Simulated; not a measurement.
One group Y is varied and pulled off as a radical: Y-Bi(OH)2. All species are isolated molecules in the gas phase. Each species was relaxed from one start; no search for lower structures was made at this level. In the def2 sets, heavy atoms carry core potentials. Strings in code marks are SMILES.

Computed with CAM-B3LYP-D3(BJ)/def2-TZVP // PBE0-D3(BJ)/def2-SVP. All candidates: neutral, multiplicity 1.

```json
{
 "LUMO": "0.13 eV",
 "HOMO": "-8.47 eV",
 "HOMO–LUMO gap": "8.60 eV"
}
```

### Question
Which member has these values?
A) `C=[CH][Bi]([OH])[OH]`
B) `[OH][Bi]([OH])[CH]1CCCC1`
C) `[OH][Bi]([OH])[c]1ccccc1`
D) `CCC[CH2][Bi]([OH])[OH]`

### Answer
D, `CCC[CH2][Bi]([OH])[OH]`. The others give `[OH][Bi]([OH])[c]1ccccc1`: -0.23 eV, -8.84 eV, 8.62 eV; `C=[CH][Bi]([OH])[OH]`: -0.29 eV, -8.78 eV, 8.48 eV; `[OH][Bi]([OH])[CH]1CCCC1`: 0.05 eV, -8.36 eV, 8.41 eV
